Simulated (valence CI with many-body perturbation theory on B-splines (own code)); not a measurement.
# Which ion has this spectrum?

A relativistic CI+MBPT calculation for an atom or ion with 13 electrons gives these levels (eV):

| J | Parity | E | g |
| --- | --- | --- | --- |
| 1/2 | odd | 0.0 | 0.63 |
| 1/2 | even | 238.3 | 2.03 |
| 3/2 | odd | 998.5 | 1.31 |
| 3/2 | even | 1195.0 | 1.60 |
| 5/2 | even | 1219.5 | 1.32 |
| 3/2 | even | 1242.1 | 0.97 |
| 1/2 | even | 1259.1 | 1.29 |
| 3/2 | even | 1308.2 | 0.84 |
| 3/2 | odd | 1465.3 | 0.69 |
| 3/2 | odd | 1486.7 | 1.08 |
| 5/2 | odd | 1493.0 | 1.00 |
| 5/2 | even | 1504.6 | 1.18 |
| 1/2 | odd | 1529.4 | 0.41 |
| 3/2 | odd | 1544.1 | 1.26 |

The energies are calculated, and their last digits are not significant.

Task: Which is it?
A. Th77+
B. Pu81+
C. Np80+
D. Pa78+

Result: D. Pa78+, ground level (3s^2 3p1/2) J=1/2.

Time and hardware: the calculation behind this took 2.7 min (wall time) on one thread of AMD EPYC 7R43 (Zen 3). The host was shared, so the time is rough.
